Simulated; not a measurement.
Consider the substitution at a C–N bond: `CC(C)[NH][Zr]([F])([F])[F]` + `C[O][In]([OH])[OH]` → `C[O][In]([OH])[O]C(C)C` + `[NH2][Zr]([F])([F])[F]`.

Calculated with an electronic-structure code (gas phase, PBE0-D4/def2-TZVP geometries, no zero-point term in ΔE). CCSD(T)/CBS adds triple-zeta CCSD(T) − MP2 to the extrapolated MP2 energy (def2 sets, frozen cores). DFT in def2-TZVPP. B3LYP here is the variant with VWN-RPA as its local correlation; programs differ in this. Elements past krypton have def2 core potentials. For In, Zr outer-core shells are correlated without core-valence functions, which leaves a few kJ/mol of doubt a bond. Each species was taken in one conformer, which may not be the lowest.

(1) Is it downhill or uphill in electronic energy at CCSD(T)/CBS, and by how much? (Estimate.)

(2) What do these levels give: PBE-D4, PBE0-D4, r2SCAN, B3LYP, SCS-MP2/def2-TZVPP, CCSD(T)/def2-TZVPP? (Best estimate.)

Largest T1 diagnostic among the species: 0.017.

Answers

(1) The program gave: Uphill: ΔE = +0.15 eV.

(2) The program gave: PBE-D4 0.11, PBE0-D4 0.14, r2SCAN 0.09, B3LYP 0.09, SCS-MP2/def2-TZVPP 0.19, CCSD(T)/def2-TZVPP 0.16 eV.

In def2-TZVPP, CCSD(T) changes the Hartree–Fock value by +0.09 eV (the triples alone add +0.00 eV) and MP2 changes it by +0.14 eV.

Wall-clock times of runs on species here (7 to 19 atoms): PBE-D4/def2-TZVPP single point (4 runs), 1.7 to 19 s each on 2 to 4 threads, plus one NVIDIA H100 GPU for 2 of the runs; PBE0-D4/def2-TZVP vibrational analysis, 58 s on 4 threads. They ran on AMD EPYC 7R13 or Arm Neoverse V2 (where recorded). Some hosts and some GPUs were shared with other jobs. The program was a development build.
